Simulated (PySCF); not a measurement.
The PySCF input:
```python
from pyscf import gto, scf, mp

mol = gto.M(
    atom='''
C     0.66801280   -0.25106413    0.02041584
C    -0.56330933    0.12414455   -0.01579794
H     1.64284906    0.17713737    0.03734254
H    -0.88995141    1.16819846   -0.04069879
H    -1.38111845   -0.58381835   -0.02435116
''',
    basis='sto-3g',
    spin=1,
    verbose=4,
)

mf = scf.UHF(mol)
mf.kernel()

pt = mp.MP2(mf, frozen=2)
pt.kernel()
print('E(MP2) = %.10f' % pt.e_tot)
```

Predict the SCF-reference dipole moment from MP2/STO-3G (PySCF).

0.26 D

Predict the SCF-reference Mulliken (on the basis functions themselves) charges in atom order from MP2/STO-3G.

C1 -0.05, C2 -0.15, H3 0.07, H4 0.06, H5 0.07

What total energy does MP2/STO-3G give?

-76.509610 Ha

Predict the number of basis functions from MP2/STO-3G.

13

Predict the SCF-reference <S^2> from MP2/STO-3G.

1.078

Estimate the MP2 correlation energy that MP2/STO-3G returns for this input.

-0.0796 Eh

These values belong to the state on which the SCF converged, which isn't shown to be the lowest.
